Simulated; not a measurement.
Start from `C[SiH2][AlH][OH]` and change one atom or group to get `C[SiH2][AlH][CH2]O`.

PBE0-D4/def2-TZVP geometries, multiplicity 1. Each molecule was computed in one conformer, which needn't be the lowest.

```tsv
property	`C[SiH2][AlH][OH]`
HOMO energy (ωB97M-V/def2-TZVPP) / eV	-9.28
size of the dipole moment (ωB97M-V/def2-TZVPP) / D	0.92
LUMO energy (PBE0/def2-TZVPP) / eV	-1.24
LUMO energy (B3LYP/def2-TZVPP) / eV	-1.42
HOMO energy (B3LYP/def2-TZVPP) / eV	-7.10
size of the dipole moment (B3LYP/def2-TZVPP) / D	0.88
```

Problem. What does the change do to each property? (Best estimate.)

Solution. The calculation gave: 
```
                                          property  `C[SiH2][AlH][CH2]O`  shift
             HOMO energy (ωB97M-V/def2-TZVPP) / eV                 -9.00   0.28
size of the dipole moment (ωB97M-V/def2-TZVPP) / D                  2.06   1.14
                LUMO energy (PBE0/def2-TZVPP) / eV                 -1.59  -0.35
               LUMO energy (B3LYP/def2-TZVPP) / eV                 -1.79  -0.37
               HOMO energy (B3LYP/def2-TZVPP) / eV                 -6.79   0.31
  size of the dipole moment (B3LYP/def2-TZVPP) / D                  2.02   1.14
```

With PBE0 the HOMO rises by 0.30 eV and the LUMO falls by 0.35 eV, so the gap narrows by about 0.65 eV. PBE moves the HOMO by 0.30 eV and ωB97M-V by 0.28 eV. Dipoles are sizes alone; their direction can turn.

B3LYP here is the variant with VWN-RPA as its local correlation; programs differ in this.

Positive LUMOs are unbound, so they and the gaps depend on the basis.

Wall times of runs on species here (11 to 14 atoms): PBE0-D4/def2-TZVPP single point (2 runs), 3.2 to 5.5 s each on 2 to 4 threads; B97M-V/def2-TZVPP single point, 8.5 s on 2 threads; PBE0-D4/def2-TZVP relaxation (2 runs), 29 s to 2.2 min each on 2 to 4 threads; PBE0-D4/def2-TZVP vibrational analysis, 2.4 min on 2 threads. They ran on Arm Neoverse V1 or Intel Xeon Platinum 8488C. The hosts were shared with other jobs. The program was a development build.
